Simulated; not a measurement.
The numbers below are computed, except where a source is named.
Species: Rf XII. Configuration: [Hg] 5f13 (not the ground configuration).

Code: a radial shooting solver on a logarithmic mesh with Libxc functionals. Model: non-relativistic Kohn-Sham, PBE, spin-polarised, spherical densities, point nucleus; open shells are filled with parallel spins first (spin-orbit coupling, left out, can overturn this in heavy ions); relativity is left out, which matters for an element this heavy.

Energy parts (eV):
part                       energy
total                  -933566.09
kinetic                 933410.15
electron-nucleus      -2199476.44
Hartree                 346841.41
exchange-correlation    -14341.21

Orbitals (lengths in bohr, moments of r in powers of bohr; r(90%) holds 90 % of the orbital's charge):
| orbital | occ. | eigenvalue (eV) | <1/r> | r(90%) | <r^4> | <r^2> |
|---|---|---|---|---|---|---|
| 1s down | 1 | -129758.9 | 103.4 | 0.0258 | 1.998e-07 | 0.0002819 |
| 1s up | 1 | -129758.9 | 103.4 | 0.0258 | 1.998e-07 | 0.0002819 |
| 2s up | 1 | -23208.93 | 24.66 | 0.0926 | 0.00003064 | 0.004288 |
| 2s down | 1 | -23208.90 | 24.66 | 0.0926 | 0.00003064 | 0.004288 |
| 2p up | 3 | -22553.28 | 24.71 | 0.0821 | 0.00001885 | 0.003138 |
| 2p down | 3 | -22553.27 | 24.71 | 0.0821 | 0.00001885 | 0.003138 |
| 3s up | 1 | -6209.696 | 9.818 | 0.217 | 0.0009482 | 0.02535 |
| 3s down | 1 | -6209.419 | 9.818 | 0.217 | 0.0009482 | 0.02535 |
| 3p up | 3 | -5879.895 | 9.791 | 0.209 | 0.0008120 | 0.02299 |
| 3p down | 3 | -5879.639 | 9.791 | 0.209 | 0.0008120 | 0.02299 |
| 3d up | 5 | -5263.476 | 9.758 | 0.187 | 0.0005047 | 0.01719 |
| 3d down | 5 | -5263.285 | 9.758 | 0.187 | 0.0005047 | 0.01719 |
| 4s up | 1 | -1789.364 | 4.559 | 0.442 | 0.01673 | 0.1091 |
| 4s down | 1 | -1789.258 | 4.559 | 0.442 | 0.01672 | 0.1091 |
| 4p up | 3 | -1630.364 | 4.491 | 0.443 | 0.01675 | 0.1081 |
| 4p down | 3 | -1630.252 | 4.491 | 0.443 | 0.01674 | 0.1081 |
| 4d up | 5 | -1332.103 | 4.358 | 0.442 | 0.01630 | 0.1040 |
| 4d down | 5 | -1331.971 | 4.359 | 0.442 | 0.01629 | 0.1040 |
| 4f up | 7 | -913.5418 | 4.164 | 0.428 | 0.01406 | 0.09120 |
| 4f down | 7 | -913.3338 | 4.164 | 0.428 | 0.01405 | 0.09119 |
| 5s up | 1 | -528.4014 | 2.201 | 0.872 | 0.2570 | 0.4306 |
| 5s down | 1 | -527.6410 | 2.201 | 0.872 | 0.2569 | 0.4305 |
| 5p up | 3 | -461.7526 | 2.116 | 0.905 | 0.2960 | 0.4587 |
| 5p down | 3 | -460.9807 | 2.116 | 0.905 | 0.2959 | 0.4585 |
| 5d up | 5 | -342.0958 | 1.931 | 0.989 | 0.4157 | 0.5329 |
| 5d down | 5 | -341.3069 | 1.931 | 0.989 | 0.4158 | 0.5329 |
| 6s up | 1 | -199.3689 | 1.037 | 1.75 | 4.137 | 1.748 |
| 6s down | 1 | -198.8743 | 1.035 | 1.75 | 4.158 | 1.753 |
| 5f up | 7 | -194.2929 | 1.567 | 1.23 | 0.9824 | 0.7785 |
| 5f down | 6 | -193.5179 | 1.567 | 1.24 | 0.9871 | 0.7798 |

The highest occupied level is 5f down at -193.52 eV. The spin density at the nucleus is -0.1770 e/bohr^3 (1s 0.0041, 2s -0.1341, 3s -0.2278, 4s -0.1045, 5s -0.4729, 6s 0.7582). The electron density at the nucleus is 8.153e+05 e/bohr^3. Spin moment in Bohr magnetons: 1.

The calculation behind this took 0.25 s of wall time on one thread (processor not recorded).
